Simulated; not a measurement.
Reactions of CH6BClOSi (`CB(Cl)O[SiH3]`).

Isolated molecules relaxed with PBE0-D4/def2-TZVP; ΔE leaves out vibrations. CCSD(T)/CBS is the MP2 limit (def2-TZVPP, def2-QZVPP) plus CCSD(T) − MP2 in def2-TZVPP, frozen cores. This one scheme is used for every species. For Ge outer-core shells are correlated without core-valence functions, which leaves a few kJ/mol of doubt a bond. Scalar relativity is left out up to krypton. One conformer a species, not always the lowest.

(1) Order these by ΔE at CCSD(T)/CBS, lowest first. (An estimate is asked.)
A. `CB(Cl)O[SiH3]` + CH₃OH → `COB(C)O[SiH3]` + HCl
B. `CB(Cl)O[SiH3]` + H₂ → `[SiH3]OBCl` + CH₄
C. `CB(Cl)O[SiH3]` + `O[SiH3]` → `CB(O[SiH3])O[SiH3]` + HCl
D. `CB(Cl)O[SiH3]` + `N=C=O` → `CB(Cl)N=C=O` + `O[SiH3]`
E. `CB(Cl)O[SiH3]` + `[F][AlH][GeH3]` → `[CH3][Al]([F])[GeH3]` + `[SiH3]OBCl`
F. `CB(Cl)O[SiH3]` + CH₄ → `CB(C)O[SiH3]` + HCl
G. `CB(Cl)O[SiH3]` + H–F → `CB(F)O[SiH3]` + HCl
H. `CB(Cl)O[SiH3]` + NH₃ → `NB(Cl)O[SiH3]` + CH₄

Largest T1 diagnostic: 0.018, for `N=C=O`.

## Answers

(1) H (-95.4 kJ/mol), G (-50.8 kJ/mol), A (-40.3 kJ/mol), C (-30.2 kJ/mol), B (-14.9 kJ/mol), E (+2.4 kJ/mol), D (+36.5 kJ/mol), F (+103.5 kJ/mol).

Wall-clock times of runs on species here: PBE0-D4/def2-TZVP vibrational analysis (16 runs), 0.15 s to 5.7 min each. They ran on 2 to 4 threads of various AMD EPYC and Arm Neoverse processors (where recorded). Some shared hosts; development build.
